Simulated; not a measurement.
Cartesian coordinates in Å:
```
C -0.702 -0.534 -0.815
S -0.525 1.198 -0.271
Zn 1.008 1.047 1.229
Cl 2.504 0.917 2.696
H 0.218 -0.918 -1.251
H -1.474 -0.528 -1.585
H -1.029 -1.182 -0.003
```

Charge 0, multiplicity 1.

List the r2SCAN/def2-TZVPP orbital energies in eV. (Estimate.)

Computed: Occupied: -9436.07, -2752.97, -2409.15, -1145.40, -1008.02, -1008.00, -1007.94, -274.15, -254.34, -213.54, -192.86, -192.75, -192.74, -157.62, -157.53, -157.41, -131.38, -87.18, -87.13, -87.06, -20.73, -20.28, -16.53, -13.19, -13.10, -13.04, -12.95, -12.95, -11.29, -11.15, -9.73, -9.40, -7.93, -7.92, -7.52, -6.15. Lowest empty: -1.73, -1.31, -0.60, 0.94, 1.75, 2.49, 2.75, 3.16.
